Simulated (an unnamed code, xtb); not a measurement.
One start relaxed at several levels (xtb for GFN2-xTB, else the unnamed code in def2-TZVPD; the unnamed code runs restricted): [BO(CH3)2]−, start shape: T-shaped, trans C/O.

```xyz
10

B      0.2369    -0.1544     0.9605
O      0.6707     0.7652     1.9285
C     -0.2773    -1.2443    -0.1867
H     -0.4439    -0.7268    -1.1315
H      0.4823    -2.0139    -0.3238
H     -1.2075    -1.7073     0.1423
C      0.1491     1.0697    -0.1631
H      0.4474     2.0104     0.2997
H      0.8161     0.8475    -0.9960
H     -0.8738     1.1541    -0.5299
```
Charge -1, spin multiplicity 1.

The start has about Cs symmetry, which a relaxation tends to keep; saddle points are then followed down their imaginary modes, and whether a run stops on one can hang on numerical noise. Bonds are judged by distance (1.2 times the sum of covalent radii, 1.32 for bridging hydrogen, 1.5 where pieces are held stiffly; atoms across a flat four-ring of two O, N, S or halogen bridges, and doubly bridged s-block atoms, are not joined). At both levels the T shape opens to trigonal planar before the first stationary point, which lies 72 (GFN2-xTB) and 77 kcal/mol (PBE0-D3(BJ)) below the start; its imaginary mode is a methyl rotation.

```
level              first stationary point  lowering from it (kcal/mol)              final structure  point group  B–C bonds (Å)  B–O bonds (Å)   C–H bonds (Å)  lowest mode (cm⁻¹)  rough cost (core-s, shared machine)
-----------  ----------------------------  ---------------------------  ---------------------------  -----------  -------------  -------------  --------------  ------------------  -----------------------------------
GFN2-xTB     first-order saddle, 80i cm⁻¹                          0.3  same bonds, trigonal planar           C2          1.672          1.267  1.092 to 1.093                  50                                    -
PBE0-D3(BJ)  first-order saddle, 95i cm⁻¹                          0.4  same bonds, trigonal planar          C2v          1.640          1.290  1.095 to 1.101                  40                                  700
```
